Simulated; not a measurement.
Species: the magnesium ion Mg4+. Configuration: [He] 2s2 2p4. Calculated with a radial shooting solver on a logarithmic mesh with Libxc functionals: non-relativistic Kohn-Sham, HCTH/407, spin-polarised, spherical densities, point nucleus; open shells are filled with parallel spins first.

Unscreened Slater integrals over Kohn-Sham orbitals (eV). They are taken over the spin-up orbitals.

integral    value
F0(2p,2p)  41.690
F2(2p,2p)  19.401
F0(2p,2s)  39.620
G1(2p,2s)  23.649
F0(2p,1s)  58.104
G1(2p,1s)  8.1331
F0(2s,2s)  38.251
F0(2s,1s)  53.871
G0(2s,1s)  4.4895
F0(1s,1s)  195.46

Derived for the open shells (J is the average intra-shell exchange parameter used in DFT+U). 2p: J = F2/5 = 3.880 eV; in LS coupling 1D lies 6 F2/25 = 4.656 eV above 3P.

Time and hardware: the calculation behind this took 0.1 s of wall time on one thread (processor not recorded).
